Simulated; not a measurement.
All-electron atom: Pb+ in [Xe] 4f14 5d10 6s1.5 6p1.5 (fractional occupations, a model configuration). Calculated with a radial shooting solver on a logarithmic mesh with Libxc functionals: Dirac Kohn-Sham, PBEsol, spin-unpolarised, spherical densities, finite nucleus; open shells are shared between the two j in proportion to 2j + 1; Fermi nuclear charge, rms radius 5.5012 fm.

Unscreened Slater integrals over Kohn-Sham orbitals (hartree). Large and small components are both included. Empty in this configuration: 7s1/2.

integral             value
F0(6p3/2,6p3/2)    0.29542
F2(6p3/2,6p3/2)    0.15931
F0(6p3/2,6p1/2)    0.31143
G2(6p3/2,6p1/2)    0.16283
F0(6p3/2,6s1/2)    0.33470
G1(6p3/2,6s1/2)    0.19270
F0(6p3/2,5d5/2)    0.36748
F2(6p3/2,5d5/2)    0.10918
G1(6p3/2,5d5/2)   0.042418
G3(6p3/2,5d5/2)   0.035445
F0(6p3/2,7s1/2)    0.18698
G1(6p3/2,7s1/2)   0.028922
F0(6p1/2,6p1/2)    0.33136
F0(6p1/2,6s1/2)    0.36141
G1(6p1/2,6s1/2)    0.23739
F0(6p1/2,5d5/2)    0.40680
G3(6p1/2,5d5/2)   0.053538
F0(6p1/2,7s1/2)    0.19018
G1(6p1/2,7s1/2)   0.019580
F0(6s1/2,6s1/2)    0.40390
F0(6s1/2,5d5/2)    0.47799
G2(6s1/2,5d5/2)    0.10636
F0(6s1/2,7s1/2)    0.19489
G0(6s1/2,7s1/2)  0.0098117
F0(5d5/2,5d5/2)    0.68586
F2(5d5/2,5d5/2)    0.35664
F4(5d5/2,5d5/2)    0.23735
F0(5d5/2,7s1/2)    0.20365
G2(5d5/2,7s1/2)  0.0097235
F0(7s1/2,7s1/2)    0.15505

Timing: the calculation behind this took 0.21 s (wall time) on one thread (processor not recorded).
